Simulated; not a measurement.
Species: Xe. Configuration: [Kr] 4d10 5s2 5p4 6s2 (not the ground configuration). Method: scalar-relativistic Kohn-Sham, PBE, spin-polarised, spherical densities, finite nucleus; open shells are filled with parallel spins first (spin-orbit coupling, left out, can overturn this in heavy ions); Fermi nuclear charge, rms radius 4.7859 fm; computed with a radial shooting solver on a logarithmic mesh with Libxc functionals.

Local quantities along the radius. ELF = 1/(1 + alpha^2) is the electron localisation function; alpha = (tau - tau_W)/tau_unif compares the Pauli kinetic energy density with that of the uniform gas (summed over spins); 4 pi r^2 rho is in e/bohr. tau is taken from the large components.

r (bohr)	ELF	alpha	4 pi r^2 rho
0.001078	0.999	0.02354	2.390
0.001473	0.999	0.02386	4.064
0.002013	0.999	0.02502	6.802
0.00275	0.999	0.02738	11.14
0.003757	0.999	0.03157	17.73
0.005132	0.998	0.03892	27.10
0.007011	0.997	0.05224	39.26
0.009579	0.994	0.07827	52.89
0.01309	0.982	0.1348	64.73
0.01774	0.933	0.2675	70.27
0.02423	0.727	0.6128	67.60
0.0331	0.389	1.254	61.81
0.04522	0.350	1.363	65.16
0.06178	0.615	0.7913	81.45
0.0844	0.751	0.5753	91.30
0.1153	0.545	0.9137	77.40
0.1575	0.327	1.434	65.16
0.2152	0.631	0.7654	75.60
0.2916	0.754	0.5705	67.28
0.3984	0.316	1.472	33.89
0.5443	0.379	1.280	26.63
0.7436	0.768	0.5501	28.77
1.016	0.539	0.9248	15.86
1.388	0.290	1.565	6.993
1.896	0.642	0.7471	4.320
2.59	0.462	1.079	1.969
3.539	0.126	2.634	0.7820
4.796	0.707	0.6445	0.5470
6.552	0.994	0.07538	0.2604
8.951	1.000	0.01052	0.05039
12.23	1.000	0.001380	0.003352

On this mesh the ELF has minima near r = 0.039, 0.16, 0.47, 1.4, 3.5 bohr, which separate the shells, and maxima near 0.0011 (1.00), 0.084 (0.75), 0.29 (0.75), 0.74 (0.77), 2.2 (0.67).

Run time: the run behind this took 0.34 s on one thread (processor not recorded).
